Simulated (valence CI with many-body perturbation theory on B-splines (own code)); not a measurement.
## Rn⁵⁺ in brief

Level of theory: configuration interaction combined with many-body perturbation theory (CI+MBPT): three valence electrons over a frozen Dirac-Fock core [Xe] 4f14 5d10, a basis of 9 s, 9 p, 8 d, 6 f, 3 g, 1 h functions for each j, with the one-electron correlation potential Σ1, the two-electron term Σ2, the three-electron term Σ3, Breit, model QED; selected CI, second order for the rest, scaled by the run's own slope (own B-spline code, finite nucleus).

With an open or low-lying f shell, different configurations can be misplaced against each other by up to about 5,000 cm⁻¹. No measured levels were compared; by estimate levels hold to about 250 cm⁻¹ or 0.2 % of their energy and the worst to 1 %, as in measured heavy ions of charge 2 to 7; those with d or f electrons hold less well. The list stops below the first excitations out of the core.

Levels are named by their leading jj configuration (3d3/2^4 stands for four electrons in 3d with j = 3/2), which in mixed levels can hold well under half, so a name can repeat and another be missing.

Rates and lifetimes use the calculated energies. Strong lines usually hold to 10 to 20 %, long lifetimes can be off by a factor of two.

(1) What is the ground level?

(2) How well does LS coupling describe the low levels?

(3) Name the longest-lived excited levels whose lifetime is computed, and their main decay.

(4) Among levels below 35.496 eV, which E1 lines absorb most strongly from the ground level?

(5) Where does the other parity begin?

(6) What is the ionisation energy?

Answers

(1) (6s^2 6p1/2) J=1/2, composition 99 % 6s2 6p 2P°, g = 0.665.

(2) Among the lowest 18 levels the leading LS term, summed over configurations, holds 84 % on average. For single configurations the figures are 75 % in LS and 85 % in jj coupling. Terms mix most in the J = 3/2 level at 33.635 eV, where the leading one holds 48 %.

(3) (6s^2 6p3/2) J=3/2 at 5.565 eV lives 1.15 ms, mostly by M1 to (6s^2 6p1/2) J=1/2.

(4) to (6s^2 6d3/2) J=3/2 at 51.17 nm, f = 1.56; to (6s 6p1/2 6p3/2) J=1/2 at 59.33 nm, f = 0.667; to (6s 6p1/2 6p3/2) J=3/2 at 62.34 nm, f = 0.333.

(5) At (6s 6p1/2^2) J=1/2, 13.078 eV.

(6) 65.111 eV; NIST lists 64 ± 2 eV (theoretical).

Run time: the run behind this took 1.8 min on one thread of Arm Neoverse V1. The host was shared with other jobs, which can slow a run.
